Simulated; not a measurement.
Nudged elastic band run: Cl$_{3}$FH$_{4}$OW

Input file:

```yaml
crystal:
  periodic: [false, false, false]
  atoms:
    - { symbol: W, position_ang: [0.46516, -1.056731, 0.046397] }
    - { symbol: F, position_ang: [0.287559, 0.459057, 1.113692] }
    - { symbol: H, position_ang: [2.070254, -1.354221, 0.418843] }
    - { symbol: Cl, position_ang: [-1.596054, 3.976961, 0.871085] }
    - { symbol: Cl, position_ang: [-2.545909, -0.292063, -0.308343] }
    - { symbol: Cl, position_ang: [-0.140923, -3.187801, -0.475483] }
    - { symbol: H, position_ang: [0.8679, -0.433686, -1.452459] }
    - { symbol: O, position_ang: [-1.743251, 2.378208, 1.319416] }
    - { symbol: H, position_ang: [-2.489726, 0.863556, 0.254722] }
    - { symbol: H, position_ang: [-0.86271, 2.064023, 1.508233] }
basis:
  gaussian: { orbitals: def2-SVP }
hamiltonian:
  xc: hf
neb:
  order_check: false
  images: 5
  f_tol: 0.05
  max_iterations: 56
  final_atoms:
    - { symbol: W, position_ang: [0.15290928, -0.15724915, -0.03398608] }
    - { symbol: F, position_ang: [-0.21052487, -0.07081999, 2.55289358] }
    - { symbol: H, position_ang: [1.78245926, 0.18198005, 0.17600955] }
    - { symbol: Cl, position_ang: [-0.31166153, 3.09429725, -0.11828619] }
    - { symbol: Cl, position_ang: [-3.13323326, -0.45221891, -0.25635668] }
    - { symbol: Cl, position_ang: [0.08322408, -2.44155096, 0.04960563] }
    - { symbol: H, position_ang: [0.24517036, 0.11316227, -1.69044068] }
    - { symbol: O, position_ang: [-0.52546226, 1.56373986, 0.47397012] }
    - { symbol: H, position_ang: [-3.29713342, 0.79048541, -0.48905282] }
    - { symbol: H, position_ang: [-0.47344764, 0.79547718, 2.63174655] }
  initial_path:
    images:
      - { positions_ang: [[0.46516, -1.056731, 0.046397], [0.287559, 0.459057, 1.113692], [2.070254, -1.354221, 0.418843], [-1.596054, 3.976961, 0.871085], [-2.545909, -0.292063, -0.308343], [-0.140923, -3.187801, -0.475483], [0.8679, -0.433686, -1.452459], [-1.743251, 2.378208, 1.319416], [-2.489726, 0.863556, 0.254722], [-0.86271, 2.064023, 1.508233]] }
      - { positions_ang: [[0.31589951, -0.70728466, 0.04490464], [0.14948123, 0.31199021, 1.48814191], [1.95804354, -0.91014203, 0.33079846], [-1.05133824, 3.44509509, 0.58562444], [-2.48640684, -0.19121043, -0.24383032], [-0.09506074, -2.92458308, -0.29394315], [0.62193388, -0.29876188, -1.52639474], [-1.69887429, 2.05734222, 1.08826353], [-2.47737756, 0.97309811, 0.20845594], [-0.92400049, 1.66175945, 1.61408229]] }
      - { positions_ang: [[0.16663901, -0.35783833, 0.04341228], [0.01140346, 0.16492343, 1.86259183], [1.84583308, -0.46606307, 0.24275392], [-0.50662248, 2.91322917, 0.30016387], [-2.42690468, -0.09035785, -0.17931764], [-0.04919849, -2.66136516, -0.1124033], [0.37596776, -0.16383776, -1.60033048], [-1.65449757, 1.73647644, 0.85711105], [-2.46502912, 1.08264022, 0.16218987], [-0.98529098, 1.2594959, 1.71993159]] }
      - { positions_ang: [[0.01737852, -0.00839199, 0.04191993], [-0.12667431, 0.01785664, 2.23704174], [1.73362262, -0.0219841, 0.15470938], [0.03809327, 2.38136326, 0.01470331], [-2.36740252, 0.01049472, -0.11480496], [-0.00333623, -2.39814724, 0.06913654], [0.13000165, -0.02891365, -1.67426622], [-1.61012086, 1.41561066, 0.62595858], [-2.45268068, 1.19218234, 0.11592381], [-1.04658146, 0.85723236, 1.82578088]] }
      - { positions_ang: [[0.06255544, -0.05801104, 0.01661793], [-0.1546245, -0.01170224, 2.34232569], [1.7499015, 0.04600395, 0.16180944], [-0.07849166, 2.61900792, -0.02962652], [-2.62267943, -0.14374315, -0.16198886], [0.02551721, -2.41261515, 0.06262624], [0.16839122, 0.01844499, -1.67965771], [-1.24856799, 1.46498706, 0.57529576], [-2.73416493, 1.05828336, -0.08573507], [-0.85553686, 0.8366473, 2.0944361]] }
      - { positions_ang: [[0.10773236, -0.1076301, -0.00868407], [-0.18257468, -0.04126111, 2.44760963], [1.76618038, 0.113992, 0.1689095], [-0.1950766, 2.85665259, -0.07395635], [-2.87795635, -0.29798103, -0.20917277], [0.05437064, -2.42708306, 0.05611594], [0.20678079, 0.06580363, -1.68504919], [-0.88701513, 1.51436346, 0.52463294], [-3.01564917, 0.92438438, -0.28739394], [-0.66449225, 0.81606224, 2.36309133]] }
      - { positions_ang: [[0.15290928, -0.15724915, -0.03398608], [-0.21052487, -0.07081999, 2.55289358], [1.78245926, 0.18198005, 0.17600955], [-0.31166153, 3.09429725, -0.11828619], [-3.13323326, -0.45221891, -0.25635668], [0.08322408, -2.44155096, 0.04960563], [0.24517036, 0.11316227, -1.69044068], [-0.52546226, 1.56373986, 0.47397012], [-3.29713342, 0.79048541, -0.48905282], [-0.47344764, 0.79547718, 2.63174655]] }
```

Command:

```bash
$ dft run input.yaml --threads 2 --pin off --max-ram 3072MiB --backend cpu --events-out ev --progress --plain --runs-dir out
```

Output, in part (warnings, iteration lines):

```
NEB end point (image 0): max|allowed force component| = 6.507e-3 eV/Å (the criterion of neb.relax_end_points is 1.000e-2)
NEB end point (image 6): max|allowed force component| = 2.743e-2 eV/Å (the criterion of neb.relax_end_points is 1.000e-2)
NEB iter   1: max|band force component| = 1.387e1 eV/Å  barrier→ = 11.1094 eV  barrier← = 10.5087 eV  Δτ_max = 0.2000 Å  (1461 SCF iters)
NEB iter   2: max|band force component| = 7.389e0 eV/Å  barrier→ = 8.0198 eV  barrier← = 7.4191 eV  Δτ_max = 0.2000 Å  (425 SCF iters)
NEB iter   3: max|band force component| = 3.583e0 eV/Å  barrier→ = 6.4074 eV  barrier← = 5.8067 eV  Δτ_max = 0.1976 Å  (418 SCF iters)
NEB iter   4: max|band force component| = 2.647e0 eV/Å  barrier→ = 5.6383 eV  barrier← = 5.0375 eV  Δτ_max = 0.1991 Å  (419 SCF iters)
NEB iter   5: max|band force component| = 1.792e0 eV/Å  barrier→ = 5.2528 eV  barrier← = 4.6520 eV  Δτ_max = 0.1992 Å  (424 SCF iters)
NEB iter   6: max|band force component| = 1.308e0 eV/Å  barrier→ = 4.8935 eV  barrier← = 4.2928 eV  Δτ_max = 0.1993 Å  (413 SCF iters)
NEB iter   7: max|band force component| = 3.017e0 eV/Å  barrier→ = 4.9283 eV  barrier← = 4.3275 eV  Δτ_max = 0.1040 Å  (405 SCF iters)
NEB iter   8: max|band force component| = 3.717e0 eV/Å  barrier→ = 4.2477 eV  barrier← = 3.6469 eV  Δτ_max = 0.0503 Å  (399 SCF iters)
NEB iter   9: max|band force component| = 4.024e0 eV/Å  barrier→ = 4.0168 eV  barrier← = 3.4160 eV  Δτ_max = 0.1005 Å  (398 SCF iters)
NEB iter  10: max|band force component| = 4.077e0 eV/Å  barrier→ = 2.9908 eV  barrier← = 2.3900 eV  Δτ_max = 0.2000 Å  (403 SCF iters)
NEB iter  11: max|band force component| = 4.566e0 eV/Å  barrier→ = 1.6912 eV  barrier← = 1.0905 eV  Δτ_max = 0.0967 Å  (413 SCF iters)
NEB iter  12: max|band force component| = 1.650e0 eV/Å  barrier→ = 1.3208 eV  barrier← = 0.7201 eV  Δτ_max = 0.2000 Å  (393 SCF iters)
NEB iter  13: max|band force component| = 1.361e0 eV/Å  barrier→ = 1.5387 eV  barrier← = 0.9379 eV  Δτ_max = 0.1994 Å  (398 SCF iters)
NEB iter  14: max|band force component| = 2.033e0 eV/Å  barrier→ = 1.1754 eV  barrier← = 0.5747 eV  Δτ_max = 0.2000 Å  (391 SCF iters)
NEB iter  15: max|band force component| = 2.397e0 eV/Å  barrier→ = 1.2038 eV  barrier← = 0.6030 eV  Δτ_max = 0.2000 Å  (392 SCF iters)
NEB iter  16: max|band force component| = 3.335e0 eV/Å  barrier→ = 1.3152 eV  barrier← = 0.7144 eV  Δτ_max = 0.1999 Å  (394 SCF iters)
NEB iter  17: max|band force component| = 3.594e0 eV/Å  barrier→ = 1.6976 eV  barrier← = 1.0968 eV  Δτ_max = 0.2000 Å  (379 SCF iters)
NEB iter  18: max|band force component| = 3.754e0 eV/Å  barrier→ = 2.2670 eV  barrier← = 1.6662 eV  Δτ_max = 0.2000 Å  (397 SCF iters)
NEB iter  19: max|band force component| = 4.479e0 eV/Å  barrier→ = 3.2410 eV  barrier← = 2.6403 eV  Δτ_max = 0.2000 Å  (402 SCF iters)
NEB iter  20: max|band force component| = 4.508e0 eV/Å  barrier→ = 3.7225 eV  barrier← = 3.1217 eV  Δτ_max = 0.1985 Å  (409 SCF iters)
NEB iter  21: max|band force component| = 5.484e0 eV/Å  barrier→ = 4.5319 eV  barrier← = 3.9312 eV  Δτ_max = 0.2000 Å  (405 SCF iters)
NEB iter  22: max|band force component| = 6.173e0 eV/Å  barrier→ = 5.3037 eV  barrier← = 4.7029 eV  Δτ_max = 0.2000 Å  (405 SCF iters)
NEB iter  23: max|band force component| = 6.432e0 eV/Å  barrier→ = 6.2525 eV  barrier← = 5.6517 eV  Δτ_max = 0.2000 Å  (407 SCF iters)
NEB iter  24: max|band force component| = 6.214e0 eV/Å  barrier→ = 7.0791 eV  barrier← = 6.4784 eV  Δτ_max = 0.1992 Å  (408 SCF iters)
NEB iter  25: max|band force component| = 5.858e0 eV/Å  barrier→ = 7.6150 eV  barrier← = 7.0142 eV  Δτ_max = 0.2000 Å  (406 SCF iters)
NEB iter  26: max|band force component| = 5.447e0 eV/Å  barrier→ = 7.7889 eV  barrier← = 7.1882 eV  Δτ_max = 0.2000 Å  (418 SCF iters)
NEB iter  27: max|band force component| = 5.635e0 eV/Å  barrier→ = 7.5926 eV  barrier← = 6.9919 eV  Δτ_max = 0.2000 Å  (402 SCF iters)
NEB iter  28: max|band force component| = 6.703e0 eV/Å  barrier→ = 6.6121 eV  barrier← = 6.0114 eV  Δτ_max = 0.2000 Å  (414 SCF iters)
NEB iter  29: max|band force component| = 6.894e0 eV/Å  barrier→ = 5.6899 eV  barrier← = 5.0891 eV  Δτ_max = 0.0999 Å  (404 SCF iters)
NEB iter  30: max|band force component| = 6.628e0 eV/Å  barrier→ = 5.3288 eV  barrier← = 4.7280 eV  Δτ_max = 0.2000 Å  (387 SCF iters)
NEB iter  31: max|band force component| = 5.811e0 eV/Å  barrier→ = 4.7731 eV  barrier← = 4.1724 eV  Δτ_max = 0.2000 Å  (397 SCF iters)
NEB iter  32: max|band force component| = 4.567e0 eV/Å  barrier→ = 4.7661 eV  barrier← = 4.1653 eV  Δτ_max = 0.2000 Å  (395 SCF iters)
NEB iter  33: max|band force component| = 5.077e0 eV/Å  barrier→ = 4.8523 eV  barrier← = 4.2515 eV  Δτ_max = 0.2000 Å  (381 SCF iters)
NEB iter  34: max|band force component| = 5.201e0 eV/Å  barrier→ = 4.9510 eV  barrier← = 4.3503 eV  Δτ_max = 0.2000 Å  (383 SCF iters)
NEB iter  35: max|band force component| = 5.821e0 eV/Å  barrier→ = 5.0574 eV  barrier← = 4.4566 eV  Δτ_max = 0.2000 Å  (405 SCF iters)
NEB iter  36: max|band force component| = 5.932e0 eV/Å  barrier→ = 5.3106 eV  barrier← = 4.7098 eV  Δτ_max = 0.2000 Å  (417 SCF iters)
NEB iter  37: max|band force component| = 6.092e0 eV/Å  barrier→ = 5.6132 eV  barrier← = 5.0124 eV  Δτ_max = 0.2000 Å  (410 SCF iters)
NEB iter  38: max|band force component| = 6.025e0 eV/Å  barrier→ = 5.7228 eV  barrier← = 5.1220 eV  Δτ_max = 0.2000 Å  (402 SCF iters)
NEB iter  39: max|band force component| = 5.966e0 eV/Å  barrier→ = 5.9690 eV  barrier← = 5.3682 eV  Δτ_max = 0.2000 Å  (418 SCF iters)
NEB iter  40: max|band force component| = 5.526e0 eV/Å  barrier→ = 5.7240 eV  barrier← = 5.1232 eV  Δτ_max = 0.2000 Å  (410 SCF iters)
NEB iter  41: max|band force component| = 6.067e0 eV/Å  barrier→ = 5.6057 eV  barrier← = 5.0050 eV  Δτ_max = 0.2000 Å  (425 SCF iters)
NEB iter  42: max|band force component| = 6.297e0 eV/Å  barrier→ = 5.7394 eV  barrier← = 5.1386 eV  Δτ_max = 0.2000 Å  (423 SCF iters)
NEB iter  43: max|band force component| = 6.150e0 eV/Å  barrier→ = 6.0149 eV  barrier← = 5.4141 eV  Δτ_max = 0.2000 Å  (417 SCF iters)
NEB iter  44: max|band force component| = 1.075e1 eV/Å  barrier→ = 6.3784 eV  barrier← = 5.7776 eV  Δτ_max = 0.1000 Å  (408 SCF iters)
NEB iter  45: max|band force component| = 5.728e0 eV/Å  barrier→ = 6.0463 eV  barrier← = 5.4456 eV  Δτ_max = 0.2000 Å  (395 SCF iters)
NEB iter  46: max|band force component| = 4.603e0 eV/Å  barrier→ = 5.2269 eV  barrier← = 4.6262 eV  Δτ_max = 0.2000 Å  (404 SCF iters)
NEB iter  47: max|band force component| = 5.329e0 eV/Å  barrier→ = 4.9715 eV  barrier← = 4.3707 eV  Δτ_max = 0.0976 Å  (406 SCF iters)
NEB iter  48: max|band force component| = 3.610e0 eV/Å  barrier→ = 4.3549 eV  barrier← = 3.7541 eV  Δτ_max = 0.2000 Å  (391 SCF iters)
NEB iter  49: max|band force component| = 3.948e0 eV/Å  barrier→ = 4.1997 eV  barrier← = 3.5989 eV  Δτ_max = 0.1992 Å  (398 SCF iters)
NEB iter  50: max|band force component| = 3.937e0 eV/Å  barrier→ = 3.9245 eV  barrier← = 3.3237 eV  Δτ_max = 0.2000 Å  (401 SCF iters)
NEB iter  51: max|band force component| = 3.575e0 eV/Å  barrier→ = 3.7516 eV  barrier← = 3.1509 eV  Δτ_max = 0.2000 Å  (392 SCF iters)
NEB iter  52: max|band force component| = 2.954e0 eV/Å  barrier→ = 3.7367 eV  barrier← = 3.1359 eV  Δτ_max = 0.2000 Å  (384 SCF iters)
NEB iter  53: max|band force component| = 2.520e0 eV/Å  barrier→ = 3.8069 eV  barrier← = 3.2061 eV  Δτ_max = 0.2000 Å  (386 SCF iters)
NEB iter  54: max|band force component| = 2.213e0 eV/Å  barrier→ = 3.8309 eV  barrier← = 3.2302 eV  Δτ_max = 0.2000 Å  (390 SCF iters)
NEB iter  55: max|band force component| = 1.754e0 eV/Å  barrier→ = 3.9551 eV  barrier← = 3.3543 eV  Δτ_max = 0.2000 Å  (397 SCF iters)
NEB iter  56: max|band force component| = 1.214e0 eV/Å  barrier→ = 4.1616 eV  barrier← = 3.5609 eV  Δτ_max = 0.2000 Å  (398 SCF iters)
Error: NEB band did not converge after 56 iterations: max|band force component| = 1.21e0 eV/Å (threshold 5.0e-2); raise `neb.max_iterations` in a new run, which can start from the last band evaluated (`neb.initial_path`, with `crystal.atoms` and `neb.final_atoms` set to its first and last images), …
```

The run ended unconverged. The band didn't meet its force threshold, so its energies are provisional: the largest band force was still 1.21 eV/Å, and over the last iterations the top moved between 3.83 and 4.16 eV. Neighbouring images lie up to 4.4 Å apart, so the band is torn or far too coarse. Inner images lie below an end point, which means an intermediate or an end that isn't the lowest structure nearby. The orbitals stay closed-shell, which can raise the energy where a bond breaks towards radicals; this wasn't checked here.

Final band (atoms are numbered from 1 in the order of the input):

| image | path coordinate (Å) | energy (kcal/mol) | W1–F2 (Å) | O8–H10 (Å) | W1–O8 (Å) |
| --- | --- | --- | --- | --- | --- |
| 0 | 0.00 | 0.0 | 1.86 | 0.95 | 4.28 |
| 1 | 3.83 | 7.0 | 1.85 | 0.95 | 4.37 |
| 2 | 7.66 | 9.9 | 1.85 | 0.95 | 4.23 |
| 3 | 11.49 | 96.0 | 2.63 | 1.64 | 1.80 |
| 4 | 15.49 | 37.4 | 3.25 | 3.44 | 1.97 |
| 5 | 19.89 | 13.1 | 2.61 | 3.72 | 1.84 |
| 6 | 24.28 | 13.9 | 2.61 | 2.29 | 1.92 |

The run took 21 min on 2 threads of Arm Neoverse V1, on a shared host, peak memory 0.5 GiB.
